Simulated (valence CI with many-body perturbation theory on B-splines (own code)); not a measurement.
# Which ion has this spectrum?

A relativistic CI+MBPT calculation for an atom or ion with 49 electrons gives these levels (cm⁻¹):

| J | Parity | E | g |
| --- | --- | --- | --- |
| 9/2 | odd | 0 | 0.81 |
| 3/2 | odd | 69569 | 0.80 |
| 5/2 | odd | 114788 | 0.80 |
| 11/2 | odd | 197250 | 0.98 |
| 9/2 | odd | 233161 | 0.99 |
| 13/2 | odd | 258284 | 1.00 |
| 5/2 | odd | 259962 | 0.99 |
| 3/2 | odd | 262566 | 1.26 |
| 7/2 | odd | 263415 | 0.98 |
| 15/2 | odd | 290710 | 1.01 |
| 7/2 | odd | 295465 | 1.06 |
| 1/2 | odd | 315706 | 0.23 |
| 5/2 | odd | 315761 | 1.08 |
| 3/2 | odd | 316748 | 1.04 |

The energies are calculated, and their last digits are not significant.

(1) Which is it?
A. Md52+
B. Lr54+
C. No53+
D. Fm51+

## Answers

(1) C. No53+, ground level (4f5/2^3) J=9/2.

Time and hardware: the run behind this needed 94 s on one thread of Arm Neoverse V1. The host was shared with other jobs.
